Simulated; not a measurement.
All-electron atom: the praseodymium ion Pr3+ in [Xe] 4f2.

All-electron calculation, scalar-relativistic Kohn-Sham, r2SCAN, spin-polarised, spherical densities, finite nucleus; open shells are filled with parallel spins first (spin-orbit coupling, left out, can overturn this in heavy ions); meta-GGA in the generalised Kohn-Sham scheme; Fermi nuclear charge, rms radius 4.8919 fm. Program: a radial shooting solver on a logarithmic mesh with Libxc functionals.

Energy parts (hartree):
total: -9236.5932
kinetic: 9809.8589
electron-nucleus: -22346.4295
Hartree: 3515.3866
exchange-correlation: -215.4093

Orbitals (lengths in bohr, moments of r in powers of bohr; r(90%) holds 90 % of the orbital's charge):
| orbital | occ. | eigenvalue (hartree) | <r^4> | <r> | r(90%) | <1/r> |
|---|---|---|---|---|---|---|
| 1s up | 1 | -1540.173 | 1.648e-06 | 0.02410 | 0.0435 | 64.68 |
| 1s down | 1 | -1540.173 | 1.648e-06 | 0.02410 | 0.0435 | 64.68 |
| 2s down | 1 | -249.4369 | 0.0002700 | 0.1030 | 0.159 | 14.94 |
| 2s up | 1 | -249.4364 | 0.0002700 | 0.1030 | 0.159 | 14.94 |
| 2p down | 3 | -223.1834 | 0.0001985 | 0.09056 | 0.147 | 14.11 |
| 2p up | 3 | -223.1831 | 0.0001985 | 0.09056 | 0.147 | 14.11 |
| 3s up | 1 | -55.00143 | 0.01081 | 0.2719 | 0.399 | 5.446 |
| 3s down | 1 | -54.97567 | 0.01080 | 0.2718 | 0.399 | 5.448 |
| 3p up | 3 | -46.63956 | 0.01132 | 0.2702 | 0.405 | 5.145 |
| 3p down | 3 | -46.61367 | 0.01130 | 0.2701 | 0.404 | 5.147 |
| 3d up | 5 | -34.90491 | 0.009375 | 0.2476 | 0.387 | 4.872 |
| 3d down | 5 | -34.88440 | 0.009350 | 0.2474 | 0.386 | 4.874 |
| 4s up | 1 | -11.97854 | 0.2759 | 0.6218 | 0.892 | 2.265 |
| 4s down | 1 | -11.90379 | 0.2756 | 0.6216 | 0.892 | 2.266 |
| 4p up | 3 | -9.22590 | 0.3611 | 0.6579 | 0.955 | 2.090 |
| 4p down | 3 | -9.14946 | 0.3609 | 0.6576 | 0.955 | 2.091 |
| 4d up | 5 | -5.27308 | 0.5982 | 0.7233 | 1.09 | 1.828 |
| 4d down | 5 | -5.19446 | 0.6009 | 0.7234 | 1.09 | 1.829 |
| 5s up | 1 | -2.46872 | 8.487 | 1.470 | 2.10 | 0.8985 |
| 5s down | 1 | -2.42569 | 8.813 | 1.483 | 2.12 | 0.8889 |
| 5p up | 3 | -1.76497 | 14.54 | 1.670 | 2.41 | 0.7803 |
| 5p down | 3 | -1.73245 | 15.12 | 1.686 | 2.44 | 0.7709 |
| 4f up | 2 | -1.10404 | 4.030 | 1.004 | 1.70 | 1.294 |
| 4f down | 0 | -1.03154 | 4.474 | 1.021 | 1.75 | 1.280 |
| 5d up | 0 | -0.86261 | 53.04 | 2.247 | 3.34 | 0.5723 |
| 5d down | 0 | -0.83966 | 53.88 | 2.255 | 3.35 | 0.5691 |
| 6s up | 0 | -0.72065 | 229.8 | 3.376 | 4.80 | 0.3838 |
| 6s down | 0 | -0.69478 | 242.9 | 3.400 | 4.88 | 0.3849 |

The highest occupied level is 4f up at -30.042 eV. For comparison, the ionisation energy in NIST's Atomic Spectra Database is 38.98 eV (semi-empirical). In exact Kohn-Sham theory the highest level is minus the ionisation energy, but local and semilocal functionals leave it too shallow, through self-interaction and a potential that decays too fast; potentials with the right tail come closer. Summed over all electrons, <r^2> = 37.83 bohr^2, which gives a Langevin (diamagnetic) susceptibility term of -30 x 10^-6 cm^3/mol. The electron density at the nucleus is 4.334e+05 e/bohr^3 (large components only). Spin moment in Bohr magnetons: 2.

Time and hardware: the run behind this needed 0.31 s of wall time on one thread of Arm Neoverse N1. The host was shared with other jobs, which can slow a run.
